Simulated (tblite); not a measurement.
Species: C6H7F2N.
SMILES with atom numbers: `[CH3:1]/[CH:2]=[C:3](/[F:4])[CH2:5][C@H:6]([F:7])[C:8]#[N:9]` (hydrogens: H10, H11, H12 on C1; H13 on C2; H14, H15 on C5; H16 on C6)

A start from a force field or distance geometry was refined with tblite, GFN2-xTB geometry optimisation, gas phase. Values at the start:

```json
{"coordinate": "C1–C2", "start": "1.507 Å"}
{"coordinate": "C1–H10", "start": "1.096 Å"}
{"coordinate": "C2=C3", "start": "1.321 Å"}
{"coordinate": "C2–H13", "start": "1.079 Å"}
{"coordinate": "C3–F4", "start": "1.367 Å"}
{"coordinate": "C3–C5", "start": "1.509 Å"}
{"coordinate": "C5–C6", "start": "1.525 Å"}
{"coordinate": "C5–H14", "start": "1.090 Å"}
{"coordinate": "C5–H15", "start": "1.109 Å"}
{"coordinate": "C6–F7", "start": "1.368 Å"}
{"coordinate": "C6–C8", "start": "1.472 Å"}
{"coordinate": "C6–H16", "start": "1.081 Å"}
{"coordinate": "C8≡N9", "start": "1.165 Å"}
{"coordinate": "C1–C2–C3", "start": "128.2°"}
{"coordinate": "C2–C3–F4", "start": "116.7°"}
{"coordinate": "C2–C3–C5", "start": "127.7°"}
{"coordinate": "C3–C5–C6", "start": "112.3°"}
{"coordinate": "F4–C3–C5", "start": "115.6°"}
{"coordinate": "C5–C6–F7", "start": "107.4°"}
{"coordinate": "C5–C6–C8", "start": "111.1°"}
{"coordinate": "F7–C6–C8", "start": "108.5°"}
{"coordinate": "C2–C3–C5–C6", "start": "-111°"}
{"coordinate": "C3–C5–C6–F7", "start": "-168°"}
```

Problem. How do these coordinates change at the GFN2-xTB level?

Solution. 
```tsv
coordinate	GFN2-xTB (Å or °)	change
C8≡N9	1.141	-0.024
C6–H16	1.100	+0.019
C1–C2	1.488	-0.019
C6–C8	1.454	-0.018
C5–H15	1.093	-0.016
C5–C6	1.539	+0.014
C3–C5	1.496	-0.013
C6–F7	1.379	+0.011
C1–H10	1.089	-0.007
C3–F4	1.364	-0.003
C2–H13	1.081	+0.002
C2=C3	1.322	+0.001
C5–H14	1.089	-0.001
F4–C3–C5	111.4	-4.2
C2–C3–C5	130.3	+2.6
C5–C6–F7	109.6	+2.2
C3–C5–C6	110.5	-1.8
C2–C3–F4	118.3	+1.6
C1–C2–C3	126.7	-1.5
F7–C6–C8	109.8	+1.3
C5–C6–C8	110.1	-1.0
C3–C5–C6–F7	-178	-10
C2–C3–C5–C6	-105	+6
```

The energy falls by 0.127 eV over 71 L-BFGS steps, the largest force on an atom goes from 2.95 to 0.010 eV/Å, and the atoms move by 0.131 Å rms after alignment. The bond that changes most is C8≡N9 (nitrile carbon to nitrile nitrogen), which shortens by 0.024 Å. Bonds longer at the end by more than 0.005 Å: 4 of 15; shorter: 7. Among the dihedrals that turn most is C3–C5–C6–C8, from 73° to 61°. Rotational constants go from 1983, 1138, 881.2 to 2015, 1203, 934.3 MHz.

The run took 0.65 s of wall time on one thread of an Arm Neoverse N1, no GPU, shared host with 64 logical CPUs at a one-minute load of 58.

Its GFN2-xTB frequencies are all real (lowest 30 cm⁻¹). The numbers are those of one conformer. 3 starts were optimised and ended at 0.00, 1.53 and 2.15 kcal/mol (GFN2-xTB); the lowest of these is shown.

The numbers are calculated, not measured.
